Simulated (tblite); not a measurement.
`C/C=N\[Si@H](N)OCC`. Structure optimised with GFN2-xTB, isolated species.

```
atom  x, y, z in Å
C1     3.1980   -0.9645   -0.9829
C2     2.2614   -1.1008    0.1738
N3     1.2218   -0.4534    0.4053
Si4    0.3236    0.7989   -0.3706
N5     0.4312    2.0662    0.8001
O6    -1.2106    0.3247   -0.5807
C7    -2.0814   -0.2067    0.3778
C8    -3.4769   -0.3349   -0.2159
H9     3.2800   -1.9199   -1.4990
H10    2.8494   -0.2021   -1.6725
H11    4.1885   -0.7017   -0.6135
H12    2.5482   -1.8690    0.8992
H13    0.5917    1.1670   -1.7616
H14   -0.2055    2.8397    0.6978
H15    1.3394    2.4055    1.0686
H16   -1.7119   -1.1894    0.6944
H17   -2.1022    0.4453    1.2583
H18   -3.4494   -0.9759   -1.0934
H19   -4.1559   -0.7615    0.5180
H20   -3.8445    0.6432   -0.5159
```

Problem. Give the dihedral angles H17–C7–C8–H19, C2–N3–Si4–N5, Si4–O6–C7–H16, H9–C1–C2–H12, H11–C1–C2–H12, H10–C1–C2–H12.

Solution. H17–C7–C8–H19 -60° (synclinal); C2–N3–Si4–N5 -118° (anticlinal); Si4–O6–C7–H16 -67° (synclinal); H9–C1–C2–H12 58° (synclinal); H11–C1–C2–H12 -60° (synclinal); H10–C1–C2–H12 179° (antiperiplanar). Dihedral signs follow IUPAC: positive where, seen along the central bond, the front bond turns clockwise onto the rear one.

Problem. Where is the centre of mass (commonest isotopes), and what is the radius of gyration?

Solution. Mass 132.072 u; centre at (0.083, 0.142, -0.095) Å; Rg = √(Σ m r²/M) = 2.318 Å. As Ia + Ib + Ic = 2 Σ m r², the three principal moments sum to 1418.9 u·Å².

Problem. Which two atoms are farthest apart?

Solution. H11···H19, 8.42 Å; the next longest distance is 8.15 Å.

Problem. Work out the bond lengths C2–H12, Si4–O6, O6–C7, C7–C8 in pm.

Solution. For C2–H12 the difference vector is (0.2868, -0.7682, 0.7254) Å, of length 1.0948 Å. C2–H12 109.5; Si4–O6 161.9; O6–C7 140.0; C7–C8 152.2 pm.

Problem. How far are the heavy atoms from their best plane (unweighted least squares)?

Solution. 0.488 Å rms; C1 0.59, C2 0.55, N3 0.58, Si4 0.54, N5 0.21, O6 0.60, C7 0.46, C8 0.07 Å (magnitudes).

Problem. What is the repulsion energy of the bare nuclei, Σ ZA·ZB/RAB?

Solution. 468.24 Eh over 190 pairs, with full nuclear charges and distances in bohr; the largest single term is 36.60 Eh (Si4 with O6).

Problem. How far apart are these pairs, which share no bond: C1···O6, N3···H9, N5···H12, H10···H13, H10···H19?

Solution. C1···O6 4.611 Å (4 bonds apart); N3···H9 3.164 Å (3 bonds apart); N5···H12 4.470 Å (4 bonds apart); H10···H13 2.642 Å (5 bonds apart); H10···H19 7.361 Å (8 bonds apart).

Problem. What are the angles O6–Si4–H13, H14–N5–H15, Si4–N5–H14, C7–C8–H20?

Solution. From the scalar product of the two bond vectors; for O6–Si4–H13 it is -0.2936 Å² over 1.6195 × 1.4636 Å², cos θ = -0.1239. O6–Si4–H13 97.1°; H14–N5–H15 109.8°; Si4–N5–H14 117.1°; C7–C8–H20 110.0°.

Problem. Write the matrix of distances between heavy atoms (Å, lower triangle).

Solution. 
```
C1    0.000
C2    1.495  0.000
N3    2.469  1.246  0.000
Si4   3.427  2.768  1.725  0.000
N5    4.474  3.711  2.670  1.729  0.000
O6    4.611  3.828  2.738  1.619  2.763  0.000
C7    5.504  4.439  3.313  2.712  3.414  1.400  0.000
C8    6.748  5.802  4.741  3.969  4.698  2.388  1.522  0.000
```

Its GFN2-xTB frequencies are all real (lowest 16 cm⁻¹). One conformer, not necessarily the lowest.

The numbers are calculated, not measured.

Wall time of the runs with 20 atoms in the input: GFN2-xTB harmonic vibrations run, 0.62 s; GFN2-xTB geometry optimisation, 1 s. They ran on one thread of Arm Neoverse V2. This isn't a like-for-like benchmark. The hosts were shared with other jobs.
